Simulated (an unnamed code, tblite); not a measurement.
Removing and adding an electron: C6H10MnO6 (relaxed from a model of cis-Mn(H2O)2(malonaldehydate)2, whose bonding it doesn't keep). The state is a sextet with charge 0. Geometry: r2SCAN-D4/def2-SVP. The unnamed code, gas phase; energy differences of separate SCF runs; the oxidised species was run as a quintet alone; the reduced species was run as a quintet alone.

```
atom    x (Å)    y (Å)    z (Å)
 Mn1   0.5561  -0.0417   0.2036
  O2  -2.3014  -1.0442   1.4008
  H3  -1.9251  -1.6508   0.7283
  H4  -2.3280  -0.2122   0.8882
  O5   0.1324  -0.6621   2.2244
  H6  -0.8578  -0.8478   2.1271
  H7   0.2130   0.0522   2.8715
  O8  -1.2101   1.0799  -0.0747
  C9  -1.3231   2.3463  -0.0228
 C10  -0.3380   3.2657   0.3571
 C11   0.9500   2.9003   0.8049
 O12   1.4177   1.7347   0.8978
 H13  -2.3149   2.7637  -0.3003
 H14  -0.5945   4.3277   0.3428
 H15   1.6183   3.7332   1.1205
 O16  -0.4468  -1.8315  -0.4091
 C17  -0.0507  -2.6647  -1.2807
 C18   1.1297  -2.5928  -2.0327
 C19   2.0718  -1.5525  -1.9150
 O20   2.0103  -0.5537  -1.1460
 H21  -0.7088  -3.5408  -1.4656
 H22   1.3319  -3.3920  -2.7496
 H23   2.9681  -1.6168  -2.5704
```

The xTB rows come from tblite. In the sextet geometry the species has come apart into loosely held pieces. In the quintet geometry the species has come apart into loosely held pieces.

(1) Estimate orbital energies and vertical ionisation energies and electron affinities at: GFN1-xTB; GFN2-xTB; PBE-D4/def2-TZVP; r2SCAN-D4/def2-TZVP.

Results:

(1) 
```json
{"level": "GFN1-xTB", "−HOMO (eV)": "–", "vertical IE (eV)": "12.22", "−LUMO (eV)": "–", "vertical EA (eV)": "7.75", "HOMO–LUMO gap (eV)": "–", "IE − EA (eV)": "4.47", "remarks": "–"}
{"level": "GFN2-xTB", "−HOMO (eV)": "–", "vertical IE (eV)": "10.25", "−LUMO (eV)": "–", "vertical EA (eV)": "6.75", "HOMO–LUMO gap (eV)": "–", "IE − EA (eV)": "3.50", "remarks": "–"}
{"level": "PBE-D4/def2-TZVP", "−HOMO (eV)": "4.05", "vertical IE (eV)": "6.91", "−LUMO (eV)": "2.82", "vertical EA (eV)": "–", "HOMO–LUMO gap (eV)": "1.23", "IE − EA (eV)": "–", "remarks": "spin-contaminated (⟨S²⟩ 6.18) (+1 quintet)"}
{"level": "r2SCAN-D4/def2-TZVP", "−HOMO (eV)": "4.53", "vertical IE (eV)": "7.27", "−LUMO (eV)": "2.55", "vertical EA (eV)": "–", "HOMO–LUMO gap (eV)": "1.98", "IE − EA (eV)": "–", "remarks": "spin-contaminated (⟨S²⟩ 6.29) (+1 quintet)"}
```

Run but left out: PBE0-D4/def2-TZVP (charge +1 quintet: ⟨S²⟩ 6.34, where a pure state has 6.00); PBE-D4/def2-TZVP, r2SCAN-D4/def2-TZVP, PBE0-D4/def2-TZVP (charge -1 quintet: ⟨S²⟩ 6.71 to 6.91, where a pure state has 6.00).   HOMO and LUMO are the levels of the spin that leaves or enters (xTB has no such levels and no spin-polarisation term). Other spin states of the ions may lie lower, which would lower the ionisation energy or raise the affinity. Raw xTB energy differences between charge states are shifted by several eV; the methods need an empirical correction for them.

Wall time of the runs with 23 atoms in the input: PBE-D4/def2-TZVP single point in the unnamed code (2 runs), 15 s each on 8 threads; r2SCAN-D4/def2-TZVP single point in the unnamed code (2 runs), 27 to 31 s each on 8 threads. They ran on Arm Neoverse V1. Each time covers all that its run computed. The hosts were shared, and the unnamed code was a development build.
